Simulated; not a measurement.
Start from `C[Si](F)([SiH3])S` and change one atom or group to get `O[Si](F)([SiH3])S`.

PBE0-D4/def2-TZVP geometries, multiplicity 1. Each molecule was computed in one conformer, which needn't be the lowest.

| property | `C[Si](F)([SiH3])S` |
| --- | --- |
| HOMO energy (PBE/def2-TZVPP) / eV | -6.43 |
| size of the dipole moment (PBE/def2-TZVPP) / D | 1.20 |
| LUMO energy (B3LYP/def2-TZVPP) / eV | -0.31 |
| HOMO energy (PBE0/def2-TZVPP) / eV | -7.63 |
| HOMO energy (B3LYP/def2-TZVPP) / eV | -7.39 |
| size of the dipole moment (B3LYP/def2-TZVPP) / D | 1.28 |

(1) What does the change do to each property? (Estimate.)

Results:

(1) The program gave:
```csv
property,`O[Si](F)([SiH3])S`,shift
HOMO energy (PBE/def2-TZVPP) / eV,-6.52,-0.09
size of the dipole moment (PBE/def2-TZVPP) / D,0.51,-0.69
LUMO energy (B3LYP/def2-TZVPP) / eV,-0.48,-0.17
HOMO energy (PBE0/def2-TZVPP) / eV,-7.72,-0.09
HOMO energy (B3LYP/def2-TZVPP) / eV,-7.48,-0.09
size of the dipole moment (B3LYP/def2-TZVPP) / D,0.49,-0.79
```

With PBE0 the HOMO falls by 0.09 eV and the LUMO falls by 0.14 eV, so the gap narrows by about 0.05 eV. PBE moves the HOMO by -0.09 eV and ωB97M-V by -0.09 eV. Dipoles are sizes alone; their direction can turn.

B3LYP here is the variant with VWN-RPA as its local correlation; programs differ in this.

Positive LUMOs are unbound, so they and the gaps depend on the basis.

Wall-clock times of runs on species here (10 to 12 atoms): PBE0-D4/def2-TZVPP single point (2 runs), 2.9 to 3.8 s each; wB97M-V/def2-TZVPP single point (2 runs), 11 to 14 s each; PBE0-D4/def2-TZVP relaxation (2 runs), 29 to 48 s each. They ran on 4 threads of Arm Neoverse V2. The hosts were shared with other jobs. The program was a development build.
